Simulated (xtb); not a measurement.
F₂Lu, charge +1, singlet, geometry from GFN2-xTB (such geometries of metal compounds can be far from the true shape) (the multiplicity is a formal guess), atoms displaced at random by about 0.02 Å a coordinate.

The xtb input:
```
$ xtb mol.xyz --gfn 2 --chrg 1 --opt --json

# file mol.xyz
3

Lu     0.22758623     0.11064331     0.03519327
F     -1.27297145     0.46880826    -1.25637003
F     -0.53595360    -1.54212917     0.87112889
```

Task: What does this run give for the HOMO-LUMO gap, total energy at the end of the optimisation?

Result: 
The HOMO-LUMO gap comes out as 2.18 eV and the total energy at the end of the optimisation comes out as -10.0091 Eh.
